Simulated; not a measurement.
Start from `SC1N[SiH2]1` and change one atom or group to get `FC1N[SiH2]1`.

PBE0-D4/def2-TZVP geometries, multiplicity 1. Each molecule was computed in one conformer, which needn't be the lowest.

```tsv
property	`SC1N[SiH2]1`
zero-point energy (PBE0-D4/def2-TZVP) / kJ/mol	154.0
size of the dipole moment (B3LYP/def2-TZVPP) / D	0.73
HOMO energy (B3LYP/def2-TZVPP) / eV	-6.69
HOMO energy (PBE0/def2-TZVPP) / eV	-6.93
LUMO energy (PBE0/def2-TZVPP) / eV	-0.42
HOMO energy (PBE/def2-TZVPP) / eV	-5.70
```

(1) Give the same properties after the change, and the shifts. (Best estimate.)

## Answers

(1) The program gave:
| property | `FC1N[SiH2]1` | shift |
| --- | --- | --- |
| zero-point energy (PBE0-D4/def2-TZVP) / kJ/mol | 134.6 | -19.4 |
| size of the dipole moment (B3LYP/def2-TZVPP) / D | 2.61 | 1.88 |
| HOMO energy (B3LYP/def2-TZVPP) / eV | -7.33 | -0.64 |
| HOMO energy (PBE0/def2-TZVPP) / eV | -7.55 | -0.62 |
| LUMO energy (PBE0/def2-TZVPP) / eV | -0.46 | -0.04 |
| HOMO energy (PBE/def2-TZVPP) / eV | -6.25 | -0.55 |

The zero-point energy changes by -19.4 kJ/mol with -3 modes. Dipoles are sizes alone; their direction can turn.

B3LYP here is the variant with VWN-RPA as its local correlation; programs differ in this.

Positive LUMOs are unbound, so they and the gaps depend on the basis.

Wall-clock times of runs on species here (8 to 9 atoms): PBE0-D4/def2-TZVPP single point (2 runs), 3.7 to 4 s each; PBE0-D4/def2-TZVP relaxation (2 runs), 39 to 71 s each; PBE0-D4/def2-TZVP vibrational analysis (2 runs), 98 s to 2.7 min each. They ran on 2 threads of Arm Neoverse V1. The hosts were shared with other jobs. The program was a development build.
